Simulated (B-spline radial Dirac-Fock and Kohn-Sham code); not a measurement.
## Magnetic form factor of the 5f shell of Am

System: the free americium atom in the configuration [Rn] 5f7 7s1 7p1 (an excited configuration).

Input of the calculation (task.json; shells as n, l, electrons):

```json
{"items": [{
  "Z": 95,
  "q": 0,
  "cfg": [[1, 0, 2], [2, 0, 2], [2, 1, 6], [3, 0, 2], [3, 1, 6], [3, 2, 10], [4, 0, 2], [4, 1, 6], [4, 2, 10], [4, 3, 14], [5, 0, 2], [5, 1, 6], [5, 2, 10], [5, 3, 7], [6, 0, 2], [6, 1, 6], [7, 0, 1], [7, 1, 1]],
  "A": 243,
  "rrms": 5.9048,
  "do": ["scatter"],
  "s": [0.0, 0.1, 0.12, 0.15, 0.18, 0.23, 0.28, 0.34, 0.42, 0.51, 0.63, 0.77, 0.95, 1.16, 1.43, 1.75, 2.15, 2.65, 3.25, 3.99, 4.9, 6.02, 7.39],
  "pz": [0, 0.1, 0.2, 0.3, 0.4, 0.5, 0.6, 0.8, 1.0, 1.2, 1.4, 1.6, 1.8, 2.0, 2.5, 3.0, 4.0, 5.0, 7.0, 10.0, 15.0, 20.0, 30.0, 40.0, 60.0, 100.0],
  "hv_scatter": [1000, 2000, 8047.8, 17479.3, 30000, 50000, 100000, 1000000]
}]}
```

Command: `python xray_run.py task.json out`

Calculated with a radial finite-basis atomic code, using Dirac-Fock densities. ⟨j_K⟩ is the integral of the 5f radial density with the spherical Bessel function j_K(4πsr), s = sin θ/λ.

```
s (Å⁻¹)     ⟨j0⟩     ⟨j2⟩    ⟨j4⟩    ⟨j6⟩
      0   1.0000   0.0000  0.0000  0.0000
    0.1   0.8572   0.0545  0.0018  0.0001
   0.12   0.8031   0.0738  0.0035  0.0002
   0.15   0.7145   0.1034  0.0073  0.0005
   0.18   0.6222   0.1316  0.0129  0.0011
   0.23   0.4724   0.1702  0.0255  0.0033
   0.28   0.3392   0.1952  0.0406  0.0070
   0.34   0.2099   0.2066  0.0594  0.0134
   0.42   0.0904   0.1968  0.0810  0.0240
   0.51   0.0157   0.1651  0.0968  0.0367
   0.63  -0.0196   0.1120  0.1024  0.0512
   0.77  -0.0163   0.0578  0.0917  0.0612
   0.95   0.0047   0.0150  0.0654  0.0622
   1.16   0.0200  -0.0028  0.0349  0.0518
   1.43   0.0206  -0.0014  0.0098  0.0324
```

Radial moments of the shell: ⟨r²⟩ = 2.153, ⟨r⁴⟩ = 10.94, ⟨r⁶⟩ = 123.3 in powers of bohr.
